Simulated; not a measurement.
`C[SiH2]S[SiH](C)Cl` + `OC(F)(F)F` → `C[SiH2]OC(F)(F)F` + `C[SiH](S)Cl`  (ligand exchange at the Si–S bond)

Gas-phase electronic energies from the program, PBE0-D4/def2-TZVP geometries. CCSD(T)/CBS is the MP2 limit (def2-TZVPP, def2-QZVPP) plus CCSD(T) − MP2 in def2-TZVPP, frozen cores. DFT in def2-TZVPP. B3LYP here is the variant with VWN-RPA as its local correlation; programs differ in this. Each species was taken in one conformer, which may not be the lowest.

Task: Is it downhill or uphill in electronic energy at CCSD(T)/CBS, and by how much? (Estimate.)

Result: the program gave: Downhill: ΔE = -23.0 kJ/mol.

Task: What do these levels give: PBE-D4, B3LYP-D4, ωB97X-V, PBE, r2SCAN, HF/def2-TZVPP, CCSD/def2-TZVPP, CCSD(T)/def2-TZVPP, HF/def2-QZVPP, SCS-MP2/def2-QZVPP, HF/CBS(def2), MP2/CBS(def2)? (An estimate is asked.)

Result: the program gave: PBE-D4 -11.0, B3LYP-D4 -25.6, ωB97X-V -26.6, PBE -18.1, r2SCAN -24.5, HF/def2-TZVPP -46.3, CCSD/def2-TZVPP -30.2, CCSD(T)/def2-TZVPP -25.9, HF/def2-QZVPP -48.2, SCS-MP2/def2-QZVPP -26.9, HF/CBS(def2) -48.4, MP2/CBS(def2) -17.4 kJ/mol.

Largest T1 diagnostic among the species: 0.011.

In def2-TZVPP, CCSD(T) changes the Hartree–Fock value by +20.4 kJ/mol (the triples alone add +4.3 kJ/mol) and MP2 changes it by +26.0 kJ/mol. The D4 term adds +11.5 kJ/mol with B3LYP and +6.6 kJ/mol with PBE0; it sums over pairs of atoms, weighted by their polarisabilities, and B3LYP, whose exchange is more repulsive, gets the larger term.

Wall times of runs on species here (6 to 15 atoms): PBE-D4/def2-TZVPP single point (4 runs), 1.4 to 7 s each on 2 threads, plus one NVIDIA H100 GPU for 2 of the runs; PBE0-D4/def2-TZVP vibrational analysis (2 runs), 60 s to 2.1 min each on 2 threads. The processor was AMD EPYC 7R13 (where recorded). Some hosts and some GPUs were shared, and the program was a development build.
